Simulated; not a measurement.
Calculation: B3LYP-D3(BJ)/def2-TZVP // B3LYP-D3(BJ)/def2-SVP run with an electronic-structure code. All species are isolated molecules in the gas phase. One relaxed conformer stands for a flexible species; it need not be the lowest. B3LYP has the VWN-RPA correlation part, as in Gaussian.

Reference species (SMILES): `[CH3][Ge]([OH])([OH])[OH]` (neutral, multiplicity 1).

| Property | Value |
|---|---|
| HOMO–LUMO gap | 8.06 eV |
| LUMO | -0.19 eV |
| vertical ionisation energy (Delta-SCF) | 10.50 eV |

After one change: the HOMO–LUMO gap falls by 1.41 eV; the LUMO decreases by 0.24 eV; the vertical ionisation energy (Delta-SCF) decreases by 1.25 eV.

Problem. Name the change that produced these shifts. The new species is one of these.
(A) `[OH][Ge]([OH])([OH])[CH2]C(F)(F)F`
(B) `C[C](C)(C)[Ge]([OH])([OH])[OH]`
(C) `[OH][Ge]([OH])([OH])[C](F)(F)F`
(D) `C=C[CH2][Ge]([OH])([OH])[OH]`

Solution. D, `C=C[CH2][Ge]([OH])([OH])[OH]`
